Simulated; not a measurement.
The numbers below are computed, except where a source is named.
The thorium ion Th6+, configuration [Hg] 6p4.

Code: a radial shooting solver on a logarithmic mesh with Libxc functionals. Model: scalar-relativistic Kohn-Sham, exchange-only LDA, spin-polarised, spherical densities, point nucleus; open shells are filled with parallel spins first (spin-orbit coupling, left out, can overturn this in heavy ions).

Energy parts (eV):
part                   energy
total              -718862.22
kinetic             838952.57
electron-nucleus  -1809327.14
Hartree             263182.11
exchange            -11669.77

Orbitals (lengths in bohr, moments of r in powers of bohr; <r^-3> diverges for s and p1/2; r(max) is where P^2 peaks; r(90%) holds 90 % of the orbital's charge):
orbital  occ.  eigenvalue (eV)    r(max)  <r^-3>  r(90%)       <r^4>
1s up       1        -110041.8  0.008444       -  0.0260   2.197e-07
1s down     1        -110041.7  0.008444       -  0.0260   2.197e-07
2s up       1        -20456.20   0.04994       -  0.0924  0.00003043
2s down     1        -20456.14   0.04994       -  0.0924  0.00003043
2p up       3        -17126.85   0.04244   43280  0.0897  0.00002717
2p down     3        -17126.78   0.04244   43280  0.0897  0.00002717
3s up       1        -5172.274    0.1412       -   0.224    0.001077
3s down     1        -5172.210    0.1412       -   0.224    0.001077
3p up       3        -4243.314    0.1435   10410   0.234    0.001266
3p down     3        -4243.244    0.1435   10410   0.234    0.001266
3d up       5        -3411.088    0.1171    1179   0.220   0.0009749
3d down     5        -3411.023    0.1171    1179   0.220   0.0009749
4s up       1        -1345.123    0.3149       -   0.475     0.02210
4s down     1        -1345.023    0.3149       -   0.475     0.02210
4p up       3        -1041.482    0.3357    2704   0.515     0.03048
4p down     3        -1041.374    0.3357    2704   0.515     0.03047
4d up       5        -727.2375    0.3391   277.7   0.549     0.03869
4d down     5        -727.1198    0.3391   277.7   0.549     0.03868
4f up       7        -390.5562    0.2959   61.20   0.576     0.04681
4f down     7        -390.4343    0.2959   61.21   0.576     0.04677
5s up       1        -343.8815    0.6588       -   0.983      0.4121
5s down     1        -343.6155    0.6588       -   0.983      0.4113
5p up       3        -250.9097    0.7319   625.1    1.12      0.6792
5p down     3        -250.5999    0.7319   625.9    1.11      0.6753
5d up       5        -151.0507    0.8334   51.67    1.35       1.416
5d down     5        -150.5306    0.8327   52.01    1.34       1.389
6s up       1        -104.1238     1.392       -    2.08       8.234
6s down     1        -102.2619     1.385       -    2.07       8.132
6p up       3         -79.2470     1.619   126.9    2.44       15.42
6p down     1         -77.1304     1.613   128.0    2.44       15.54
5f up       0         -61.7225     1.116   5.512    2.09       7.952
5f down     0         -60.3548     1.102   5.718    2.07       7.658
7s up       0         -46.6493     2.765       -    3.90       103.9
7s down     0         -45.4893     2.789       -    3.96       109.7

The highest occupied level is 6p down at -77.130 eV. Spin moment in Bohr magnetons: 2.

The calculation behind this needed 0.35 s (wall time) on one thread (processor not recorded).
